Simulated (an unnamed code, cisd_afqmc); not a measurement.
System: BH$_{2}$, charge 0, doublet. BH2 (SMILES [BH2], doublet).
B3LYP-D3(BJ)/def2-TZVP minimum from the unnamed code:
```xyz
3

B      0.1441    -0.0062    -0.0077
H     -0.4073    -1.0572    -0.0004
H     -0.3134     1.0880     0.0389
```
Charge 0, spin multiplicity 2.

Atomisation energy term by term, kcal/mol (programs: unnamed code, cisd_afqmc). UHF or UKS for unpaired electrons; spin-orbit terms are left out. Cores are frozen in correlated methods. Rows without X2C or -DK are non-relativistic. AFQMC is phaseless with a CISD trial state; ± is one standard error, without the phaseless bias. Outlying blocks are dropped, and bars are widened where a walk drifts. Over all cases where full CI ran beside it in this data, AFQMC minus full CI had a median of +0.1 mEh and passed +0.4 mEh in a tenth of the cases. CBS(X,Y): correlation extrapolated as X^-3, Hartree-Fock from the larger set (Q,5: extrapolated as (X+1)exp(-9√X)). A bracket is a step between two methods taken in the basis named. '+ core + X2C': CCSD(T) terms for core correlation (cc-pwCVTZ) and scalar relativity (cc-pVTZ-DK). Full CI freezes restricted core orbitals, also for open shells; the composite that ends in it estimates full CI at the basis-set limit. For partners of very few electrons the exact lower level stands in for a higher one.

```json
[
 {"term": "Hartree-Fock", "basis": "CBS(cc-pVQZ,cc-pV5Z)", "kcal/mol": "143.87"},
 {"term": "CCSD correlation", "basis": "CBS(cc-pVQZ,cc-pV5Z)", "kcal/mol": "24.88"},
 {"term": "(T)", "basis": "CBS(cc-pVQZ,cc-pV5Z)", "kcal/mol": "0.48"},
 {"term": "CCSDT(Q) - CCSD(T)", "basis": "cc-pVQZ", "kcal/mol": "0.03"},
 {"term": "FCI - CCSDT(Q)", "basis": "cc-pVTZ", "kcal/mol": "0.01"},
 {"term": "core correlation", "basis": "cc-pwCVTZ", "kcal/mol": "0.74"},
 {"term": "scalar relativity", "basis": "X2C, cc-pVTZ-DK", "kcal/mol": "-0.07"},
 {"term": "minus zero-point energy", "basis": "B3LYP-D3(BJ)/def2-TZVP, harmonic", "kcal/mol": "-9.06"},
 {"term": "sum: D0", "basis": "", "kcal/mol": "160.9"}
]
```

The step beyond CCSD(T) by other levels: FCI in cc-pVDZ 0.02; CCSDTQ in cc-pVDZ 0.01; AFQMC/CISD in cc-pVDZ -0.00 ± 0.04; CCSDT(Q) in cc-pVDZ 0.01; FCI in cc-pVTZ 0.04; CCSDTQ in cc-pVTZ 0.03; AFQMC/CISD in cc-pVTZ 0.10 ± 0.07; CCSDT(Q) in cc-pVTZ 0.03 kcal/mol.
